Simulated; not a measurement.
C₂H₈GaN⁺, that is GaH2(NMe2) with one electron fewer: single points at one geometry.

```yaml
crystal:
  periodic: [false, false, false]
  atoms:
    - {symbol: Ga, position_ang: [0.955996, 1.644118, 0.002124]}
    - {symbol: H, position_ang: [1.724353, 1.978385, -1.309524]}
    - {symbol: H, position_ang: [0.864314, 2.473357, 1.316100]}
    - {symbol: N, position_ang: [0.038598, 0.066923, -0.000321]}
    - {symbol: C, position_ang: [-0.733406, -0.409418, 1.125817]}
    - {symbol: C, position_ang: [0.007946, -0.838174, -1.127649]}
    - {symbol: H, position_ang: [-1.800774, -0.552364, 0.859177]}
    - {symbol: H, position_ang: [-0.687518, 0.304360, 1.962357]}
    - {symbol: H, position_ang: [-0.361235, -1.387918, 1.493029]}
    - {symbol: H, position_ang: [0.604476, -0.442941, -1.963909]}
    - {symbol: H, position_ang: [0.413658, -1.836159, -0.862585]}
    - {symbol: H, position_ang: [-1.026407, -1.000178, -1.494616]}
basis:
  gaussian: {orbitals: def2-TZVP, initial_orbitals: start.molden}
total_charge: 1
magnetization: {spin_polarized: true, initial_magnetization: 1}
hamiltonian: {xc: r2scan, dispersion: d4}
scf: {omitted_lower_state_checks: [starts]}
output: {orbitals: {seedname: orbitals}}
```

The file start.molden holds the orbitals of an earlier run on this structure, at another level or in another basis.

```sh
$ dft run in.yaml --threads 4 --pin off --events-out ev --progress --plain --max-ram 3916MiB
```

Output, abridged:

```
Functional definition: r2SCAN
1235 factors; their error is unknown
mean field evaluation 1: about -56062.9800 eV, gradient 4.7e0 eV
mean field evaluation 2: about -56063.0233 eV, gradient 6.0e-2 eV
mean field evaluation 4: about -56062.9880 eV, gradient 3.6e-4 eV
mean field -56062.98797112 eV, -2060.2768070807 hartree, gradient 1.7e-5 eV, S^2 0.757018; 0 other end points of the search recorded, 0 dependent functions left out
reference -56062.98798747 eV, -2060.2768076814 hartree; 29, 28 occupied and 160, 161 virtual orbitals, 1235 factors
Total energy: -56063.03667091 eV, -2060.2785967650 hartree
Checks for a lower state left out: starts
```

It took 6 s on 4 threads of Arm Neoverse V2 on a shared host.

As the first input, with `hamiltonian: {xc: pbe0, dispersion: d4}` (abridged; 3.6 s):

```
Functional definition: PBE0
mean field -56054.08510508 eV, -2059.9496327882 hartree, gradient 1.6e-5 eV, S^2 0.755488
Total energy: -56054.25493844 eV, -2059.9558740490 hartree
Checks for a lower state left out: starts
```

As the first input, with `hamiltonian: {xc: pbe, dispersion: d4}` (abridged; 2.7 s):

```
Functional definition: PBE
mean field -56052.44831825 eV, -2059.8894819816 hartree, gradient 1.4e-5 eV, S^2 0.753221
Total energy: -56052.65041682 eV, -2059.8969089670 hartree
Checks for a lower state left out: starts
```

Geometry: r2SCAN-D4/def2-SVP, that of the neutral singlet.
